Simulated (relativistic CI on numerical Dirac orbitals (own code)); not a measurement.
**Rg⁵²⁺: sensitivity of the levels to the model**

Base calculation: Dirac-Coulomb-Breit CI, KLI orbitals optimised for each configuration, model QED, unscaled Slater integrals.

Configuration list (outside the closed core [Ar] 3d10): 4s²4p⁶4d¹⁰4f¹³, 4s²4p⁶4d⁹4f¹⁴, 4s²4p⁶4d¹⁰4f¹²5s, 4s²4p⁶4d¹⁰4f¹¹5s², 4s²4p⁶4d¹⁰4f¹²5p, 4s²4p⁵4d¹⁰4f¹⁴, 4s²4p⁶4d¹⁰4f¹¹5s5p, 4s²4p⁶4d⁹4f¹³5s, 4s²4p⁶4d¹⁰4f¹²5d, 4s²4p⁶4d⁹4f¹²5s², 4s²4p⁶4d¹⁰4f¹¹5s5d, 4s²4p⁶4d⁸4f¹⁴5s, 4s4p⁶4d¹⁰4f¹⁴, 4s²4p⁶4d¹⁰4f¹²5f, 4s²4p⁶4d⁹4f¹³5p, 4s²4p⁶4d⁸4f¹⁴5p. Levels of other configurations are missing.

The lowest level and the first level of each name with at least 55 % of one term (blank where a level has no safe partner in the second run):

| Level | Base (eV) | Shift (eV) |
| --- | --- | --- |
| 4s²4p⁶4d¹⁰4f¹³ ²F°7/2 | 0.000 | 0.000 |
| 4s²4p⁶4d¹⁰4f¹³ ²F°5/2 | 36.175 | -0.033 |
| 4s²4p⁶4d¹⁰4f¹²5s ⁴H13/2 | 414.343 | -0.207 |
| 4s²4p⁶4d¹⁰4f¹²5s ²H11/2 | 416.594 | -0.194 |
| 4s²4p⁶4d¹⁰4f¹²5s ⁴F9/2 | 416.825 | -0.219 |
| 4s²4p⁶4d¹⁰4f¹²5s ⁴H11/2 | 450.482 | -0.074 |
| 4s²4p⁶4d¹⁰4f¹²5s ⁴H9/2 | 450.518 | -0.076 |
| 4s²4p⁶4d¹⁰4f¹²5s ⁴F7/2 | 452.759 | -0.092 |
| 4s²4p⁶4d¹⁰4f¹²5s ⁴F5/2 | 454.268 | -0.090 |
| 4s²4p⁶4d¹⁰4f¹²5s ²I13/2 | 462.661 | -0.123 |
| 4s²4p⁶4d¹⁰4f¹²5s ²I11/2 | 462.857 | -0.121 |
| 4s²4p⁶4d¹⁰4f¹²5s ⁴P3/2 | 465.802 | -0.139 |
| 4s²4p⁶4d¹⁰4f¹²5s ²P1/2 | 467.348 | -0.133 |
| 4s²4p⁶4d¹⁰4f¹²5s ⁴H7/2 | 487.449 | +0.043 |
| 4s²4p⁶4d⁹4f¹⁴ ²D5/2 | 518.363 | +0.091 |
| 4s²4p⁶4d¹⁰4f¹²5p ⁴G°11/2 | 526.341 | -0.320 |
| 4s²4p⁶4d¹⁰4f¹²5p ²P°1/2 | 550.764 | -0.427 |
| 4s²4p⁶4d¹⁰4f¹²5p ²K°13/2 | 574.557 | -0.226 |
| 4s²4p⁶4d¹⁰4f¹²5p ²H°11/2 | 575.365 | -0.219 |
| 4s²4p⁶4d⁹4f¹⁴ ²D3/2 | 641.461 | -0.051 |
| 4s²4p⁶4d¹⁰4f¹²5p ⁴I°15/2 | 799.071 | +0.044 |
| 4s²4p⁶4d¹⁰4f¹²5p ⁴H°13/2 | 803.116 | +0.062 |

At this charge energies of transitions that change n are usually good to better than 1 %, and those within a shell (Δn = 0) to a few per cent.

Problem. One thing was changed in a second run, which moved the levels as shown. Which?
A. one mean potential for all configurations
B. P86 correlation estimate
C. QED terms removed
D. Breit term removed
E. configuration mixing switched off

Solution. A. One mean potential for all configurations. One potential for all configurations removes the relaxation of the orbitals, which moves whole configurations and changes the integrals a little.

LS names give the leading component of a level, which can be under half, so a name can repeat, a term be missing and a line seem to break the LS rules.

Timing: of two timed runs behind this, the shorter took 1.1 s of wall time and the longer 1.7 s, on one thread (processor not recorded).
